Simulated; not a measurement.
Compare A (`[CH3][GeH]1[CH2][CH2]1`) with its isomer B (`C/C=[CH]/[GeH3]`).

Calculated with an electronic-structure code (gas phase, PBE0-D4/def2-TZVP geometries, no zero-point term in ΔE). CCSD(T)/CBS is the MP2 limit (def2-TZVPP, def2-QZVPP) plus CCSD(T) − MP2 in def2-TZVPP, frozen cores. Functionals use def2-TZVPP. B3LYP here is the variant with VWN-RPA as its local correlation; programs differ in this. For Ge outer-core shells are correlated without core-valence functions, which leaves a few kJ/mol of doubt a bond. Scalar relativity is left out up to krypton.

A:

Z-matrix (Å, degrees):
```
C
Ge 1 1.943
H 1 1.090 2 110.8
H 1 1.090 2 110.7 3 120.9
H 1 1.091 2 108.8 3 -119.5
C 2 1.941 1 119.2 3 146.3
C 2 1.941 1 119.2 3 92.5
H 2 1.528 1 117.8 3 -60.6
H 6 1.085 2 118.6 1 147.2
H 6 1.085 2 118.0 1 5.0
H 7 1.085 2 118.6 1 -147.2
H 7 1.085 2 118.0 1 -5.0
```

B:

```xyz
12

C     0.673   -1.563   -1.260
C     0.454   -0.589   -0.154
C    -0.453    0.384   -0.153
Ge   -0.681    1.613    1.322
H     0.533   -2.590   -0.907
H     1.699   -1.501   -1.636
H    -0.011   -1.387   -2.091
H     1.106   -0.707    0.713
H    -1.099    0.494   -1.023
H    -0.450    3.066    0.869
H     0.335    1.256    2.421
H    -2.106    1.524    1.899
```

Which isomer does CCSD(T)/CBS put lower? Give the gap. (Estimate.)

The calculation gave: B, by 4.4 kcal/mol.

Give E(B) − E(A) in kcal/mol with PBE0-D4, B3LYP, CCSD(T)/def2-TZVPP, PBE-D4, B2PLYP, ωB97M-V, MP2/def2-TZVPP. (An estimate is asked.)

Computed: PBE0-D4 -3.5, B3LYP -8.6, CCSD(T)/def2-TZVPP -5.6, PBE-D4 -3.8, B2PLYP -6.9, ωB97M-V -5.4, MP2/def2-TZVPP -2.2. None reverses the order clearly.

Largest T1 diagnostic: 0.011.

In def2-TZVPP, CCSD(T) changes the Hartree–Fock value by +9.5 kcal/mol (the triples alone add +0.7 kcal/mol) and MP2 changes it by +12.9 kcal/mol.

Wall-clock times of runs on species here (12 atoms): PBE-D4/def2-TZVPP single point (2 runs), 2.1 to 2.8 s each; PBE0-D4/def2-TZVPP single point (2 runs), 2.5 to 4.1 s each; B97M-V/def2-TZVPP single point, 11 s; PBE0-D4/def2-TZVP relaxation (2 runs), 17 to 27 s each; PBE0-D4/def2-TZVP vibrational analysis, 2.7 min; CCSD(T)/def2-TZVPP single point (2 runs), 2.3 to 3.6 min each. They ran on 4 threads of Arm Neoverse V1 or Arm Neoverse V2. The hosts were shared, and the program was a development build.
